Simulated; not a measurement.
Results of a calculation; reference values are marked as such.
Species: the titanium ion Ti4+. Configuration: [Ar].

Code: a radial shooting solver on a logarithmic mesh with Libxc functionals. Model: Dirac Kohn-Sham, BP86, spin-unpolarised, spherical densities, finite nucleus; Fermi nuclear charge, rms radius 3.5921 fm.

Energy parts (eV):
part                      energy
total                 -23144.674
kinetic                23374.672
electron-nucleus      -54079.895
Hartree                 8671.711
exchange-correlation   -1111.162

Orbitals (lengths in bohr, moments of r in powers of bohr; <r^-3> diverges for s and p1/2):
orbital  occ.  eigenvalue (eV)  <r^-3>  small-component weight
1s1/2       2        -4924.151       -                6.21e-03
2s1/2       2        -592.7409       -                1.08e-03
2p1/2       2        -503.7629       -                1.06e-03
2p3/2       4        -497.9927   259.9                1.05e-03
3s1/2       2        -113.9949       -                2.38e-04
3p1/2       2         -89.9706       -                2.11e-04
3p3/2       4         -89.2346   33.36                2.09e-04

The highest occupied level is 3p3/2 at -89.235 eV. Summed over all electrons, <r^2> = 10.41 bohr^2, which gives a Langevin (diamagnetic) susceptibility term of -8.24 x 10^-6 cm^3/mol. For comparison, the ionisation energy in NIST's Atomic Spectra Database is 99.30 eV (measured). In exact Kohn-Sham theory the highest level is minus the ionisation energy, but local and semilocal functionals leave it too shallow, through self-interaction and a potential that decays too fast; potentials with the right tail come closer.

Cost: the run behind this needed 0.07 s of wall time on one thread (processor not recorded).
